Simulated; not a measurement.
Results of a calculation; reference values are marked as such.
Bk69+, configuration [Ar] 3d10 (the NIST ground configuration). Level of theory: non-relativistic Kohn-Sham, LDA (Slater exchange, Perdew-Wang correlation), spin-unpolarised, spherical densities, point nucleus; relativity is left out, which matters for an element this heavy (a radial shooting solver on a logarithmic mesh with Libxc functionals).

Radial electron density D(r) = 4 pi r^2 rho(r):

```
   r/bohr * D(r) (the largest magnitude, 174, reaches the edge; | marks zero)
0.0005785 |*
0.0007179 |*
 0.000891 | *
 0.001115 |  *
 0.001384 |   *
 0.001717 |     *
 0.002131 |       *
 0.002666 |          *
 0.003309 |              *
 0.004107 |                   *
 0.005138 |                         *
 0.006377 |                              *
 0.007914 |                                   *
 0.009901 |                                      *
  0.01229 |                                       *
  0.01525 |                                     *
  0.01893 |                                    *
  0.02368 |                                    *
  0.02939 |                                         *
  0.03648 |                                                 *
  0.04563 |                                                      *
  0.05664 |                                                    *
  0.07029 |                                              *
  0.08794 |                                           *
   0.1091 |                                              *
   0.1355 |                                            *
   0.1681 |                                *
   0.2103 |              *
    0.261 |   *
    0.324 |*
   0.4053 *
    0.503 *
```

D(r) has 3 maxima, at r = 0.0116, 0.0479, 0.119 bohr, and minima at 0.0202, 0.0852 bohr, inside which lie 1.93, 11.76 electrons.

The calculation behind this took 0.06 s on one thread (processor not recorded).
